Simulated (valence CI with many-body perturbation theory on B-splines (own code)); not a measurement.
## Mc⁸⁴⁺: electric-dipole lines

Computed by relativistic CI+MBPT: three valence electrons over a frozen Dirac-Fock core [Ar] 3d10, a basis of 11 s, 11 p, 9 d, 7 f, 5 g, 2 h, 1 i functions for each j, with the one-electron correlation potential Σ1 (screened to all orders), the two-electron term Σ2, the three-electron term Σ3, Breit, model QED; selected single and double excitations, second order for the rest (own B-spline code, finite nucleus).

The last digits are not significant, and no measured levels were compared; by estimate large intervals hold to a few tenths of a per cent, small ones and those within an open d or f shell to about a per cent. The start configuration was taken from a lighter ion of the sequence.

Lines 51 to 100 of 259 in falling wavelength, among levels below 25965 × 10³ cm⁻¹, chosen from the strongest by gf and those to the six lowest levels. Wavelengths and rates use the calculated energies. Electric multipoles are in the length gauge, E1 and E2 with the static RPA response of the core. Weak lines are less certain than strong ones. Lines between different terms over intervals too small for the method are left out, as are lines whose strength nearly cancels. The highest levels of a list are the least certain.

Levels are named by their leading jj configuration (3d3/2^4 stands for four electrons in 3d with j = 3/2), which in mixed levels can hold well under half, so a name can repeat and another be missing. Letters in brackets count levels of one name in rising energy.

| λ vac (Å) | Upper | Lower | A (s⁻¹) | log gf | Branch % |
| --- | --- | --- | --- | --- | --- |
| 49.85 | (4p1/2^2 4d3/2) J=3/2 | (4s 4p1/2 4d3/2) J=3/2 [a] | 5.37e+10 | -1.10 | 11.8 |
| 48.78 | (4p1/2^2 4p3/2) J=3/2 | (4s 4p1/2 4p3/2) J=3/2 [a] | 4.49e+10 | -1.19 | 0.2 |
| 46.30 | (4s 4p1/2 4d3/2) J=3/2 [a] | (4s 4p1/2 4p3/2) J=3/2 [b] | 5.94e+10 | -1.12 | 3.0 |
| 43.56 | (4s 4p1/2 4d3/2) J=5/2 | (4s 4p1/2 4p3/2) J=3/2 [b] | 1.81e+10 | -1.51 | 11.9 |
| 43.41 | (4p1/2 4p3/2 4d3/2) J=5/2 [a] | (4p1/2 4p3/2^2) J=5/2 | 8.44e+10 | -0.84 | 0.3 |
| 43.10 | (4s 4p1/2 4d3/2) J=3/2 [a] | (4s 4p1/2 4p3/2) J=5/2 | 2.02e+10 | -1.65 | 1.0 |
| 41.45 | (4p1/2^2 4d3/2) J=3/2 | (4p1/2^2 4p3/2) J=3/2 | 1.05e+11 | -0.97 | 23.1 |
| 40.71 | (4s 4p1/2 4d3/2) J=5/2 | (4s 4p1/2 4p3/2) J=5/2 | 7.42e+10 | -0.96 | 48.6 |
| 40.71 | (4s 4p1/2 4d3/2) J=3/2 [a] | (4s 4p1/2 4p3/2) J=3/2 [a] | 2.15e+10 | -1.67 | 1.1 |
| 40.16 | (4s 4p1/2 4d3/2) J=1/2 | (4s 4p1/2 4p3/2) J=3/2 [b] | 8.40e+09 | -2.39 | 0.0 |
| 39.49 | (4s 4p1/2 4d3/2) J=3/2 [b] | (4s 4p1/2 4p3/2) J=3/2 [b] | 1.34e+10 | -1.90 | 0.0 |
| 38.63 | (4s^2 4d3/2) J=3/2 | (4s^2 4p3/2) J=3/2 | 4.64e+10 | -1.38 | 0.1 |
| 38.57 | (4s 4p1/2 4d3/2) J=5/2 | (4s 4p1/2 4p3/2) J=3/2 [a] | 1.40e+09 | -2.73 | 0.9 |
| 37.14 | (4s 4p1/2 4d3/2) J=3/2 [b] | (4s 4p1/2 4p3/2) J=5/2 | 1.16e+09 | -3.02 | 0.0 |
| 35.88 | (4s 4p1/2 4d3/2) J=1/2 | (4s 4p1/2 4p3/2) J=3/2 [a] | 2.03e+10 | -2.11 | 0.0 |
| 35.35 | (4s 4p1/2 4d3/2) J=3/2 [b] | (4s 4p1/2 4p3/2) J=3/2 [a] | 4.12e+10 | -1.51 | 0.1 |
| 32.82 | (4s 4p1/2 4f7/2) J=7/2 [b] | (4s 4p1/2 4d5/2) J=5/2 [b] | 6.77e+11 | -0.06 | 80.2 |
| 32.78 | (4s 4p1/2 4f7/2) J=5/2 | (4s 4p1/2 4d5/2) J=3/2 | 8.14e+11 | -0.10 | 76.6 |
| 32.57 | (4s 4p1/2 4f7/2) J=5/2 | (4s 4p1/2 4d5/2) J=5/2 [b] | 1.28e+11 | -0.91 | 12.1 |
| 32.46 | (4s^2 4f7/2) J=7/2 | (4s^2 4d5/2) J=5/2 | 8.50e+11 | 0.03 | 99.5 |
| 32.42 | (4p1/2^2 4f7/2) J=7/2 | (4p1/2^2 4d5/2) J=5/2 | 6.47e+11 | -0.09 | 63.7 |
| 32.39 | (4s 4p1/2 4f7/2) J=7/2 [a] | (4s 4p1/2 4d5/2) J=5/2 [a] | 7.61e+11 | -0.02 | 97.2 |
| 32.32 | (4s 4p1/2 4f7/2) J=9/2 | (4s 4p1/2 4d5/2) J=7/2 | 6.47e+11 | 0.01 | 89.0 |
| 31.94 | (4s 4p1/2 4f7/2) J=7/2 [b] | (4s 4p1/2 4d5/2) J=7/2 | 9.63e+10 | -0.93 | 11.4 |
| 25.86 | (4s 4p1/2 4d5/2) J=5/2 [a] | (4s 4p1/2 4p3/2) J=3/2 [b] | 2.80e+10 | -1.77 | 1.1 |
| 25.51 | (4s 4p3/2 4d5/2) J=3/2 [a] | (4s 4p3/2^2) J=3/2 | 1.07e+12 | -0.38 | 13.2 |
| 25.26 | (4s 4p3/2 4d5/2) J=3/2 [a] | (4s 4p3/2^2) J=1/2 | 3.17e+11 | -0.92 | 3.9 |
| 24.83 | (4s 4p1/2 4d5/2) J=5/2 [a] | (4s 4p1/2 4p3/2) J=5/2 | 7.31e+10 | -1.39 | 2.7 |
| 24.78 | (4p1/2 4p3/2 4d5/2) J=5/2 [a] | (4p1/2 4p3/2^2) J=5/2 | 1.36e+12 | -0.13 | 4.6 |
| 24.77 | (4p1/2 4p3/2 4d5/2) J=3/2 | (4p1/2 4p3/2^2) J=3/2 | 1.43e+12 | -0.28 | 4.5 |
| 24.66 | (4p1/2 4p3/2 4d5/2) J=5/2 [a] | (4p1/2 4p3/2^2) J=3/2 | 1.52e+11 | -1.08 | 0.5 |
| 24.64 | (4s 4p1/2 4d5/2) J=3/2 | (4s 4p1/2 4p3/2) J=1/2 | 1.99e+12 | -0.14 | 50.1 |
| 24.62 | (4s 4p1/2 4f5/2) J=5/2 [b] | (4s 4p1/2 4d3/2) J=3/2 [b] | 1.27e+12 | -0.16 | 69.2 |
| 24.60 | (4s 4p1/2 4d5/2) J=5/2 [b] | (4s 4p1/2 4p3/2) J=3/2 [b] | 2.02e+12 | 0.04 | 77.4 |
| 24.59 | (4s 4p1/2 4f5/2) J=3/2 | (4s 4p1/2 4d3/2) J=3/2 [b] | 3.56e+11 | -0.89 | 16.2 |
| 24.48 | (4s 4p1/2 4d5/2) J=3/2 | (4s 4p1/2 4p3/2) J=3/2 [b] | 5.75e+11 | -0.68 | 14.4 |
| 24.37 | (4p1/2^2 4d5/2) J=5/2 | (4p1/2^2 4p3/2) J=3/2 | 2.25e+12 | 0.08 | 86.3 |
| 24.34 | (4s 4p1/2 4f5/2) J=3/2 | (4s 4p1/2 4d3/2) J=1/2 | 1.35e+12 | -0.32 | 61.7 |
| 24.33 | (4s 4p3/2 4d5/2) J=5/2 [a] | (4s 4p3/2^2) J=5/2 | 1.93e+12 | 0.01 | 19.3 |
| 24.28 | (4s 4p3/2 4d5/2) J=1/2 | (4s 4p3/2^2) J=1/2 | 2.84e+12 | -0.30 | 66.8 |
| 24.26 | (4s^2 4f5/2) J=5/2 | (4s^2 4d3/2) J=3/2 | 1.59e+12 | -0.07 | 91.7 |
| 24.20 | (4s 4p3/2 4d5/2) J=3/2 [b] | (4s 4p3/2^2) J=3/2 | 3.90e+11 | -0.86 | 0.8 |
| 24.15 | (4s 4p1/2 4d5/2) J=7/2 | (4s 4p1/2 4p3/2) J=5/2 | 2.31e+12 | 0.21 | 97.5 |
| 24.09 | (4s^2 4d5/2) J=5/2 | (4s^2 4p3/2) J=3/2 | 2.75e+12 | 0.16 | 100.0 |
| 24.02 | (4p1/2 4p3/2 4d5/2) J=5/2 [b] | (4p1/2 4p3/2^2) J=5/2 | 4.66e+11 | -0.62 | 1.4 |
| 24.02 | (4s 4p1/2 4d5/2) J=5/2 [a] | (4s 4p1/2 4p3/2) J=3/2 [a] | 2.55e+12 | 0.12 | 95.8 |
| 23.97 | (4s 4p3/2 4d5/2) J=3/2 [b] | (4s 4p3/2^2) J=1/2 | 2.24e+12 | -0.11 | 4.9 |
| 23.95 | (4s 4p3/2 4d5/2) J=5/2 [b] | (4s 4p3/2^2) J=3/2 | 4.45e+12 | 0.36 | 9.8 |
| 23.92 | (4s 4p3/2 4d5/2) J=7/2 [a] | (4s 4p3/2^2) J=5/2 | 2.50e+12 | 0.23 | 34.2 |
| 23.91 | (4p1/2 4p3/2 4d5/2) J=5/2 [b] | (4p1/2 4p3/2^2) J=3/2 | 4.10e+12 | 0.32 | 11.9 |

Time and hardware: the calculation behind this needed 5.2 min of wall time on one thread of AMD EPYC 7R43 (Zen 3). The host was shared, so the time is rough.
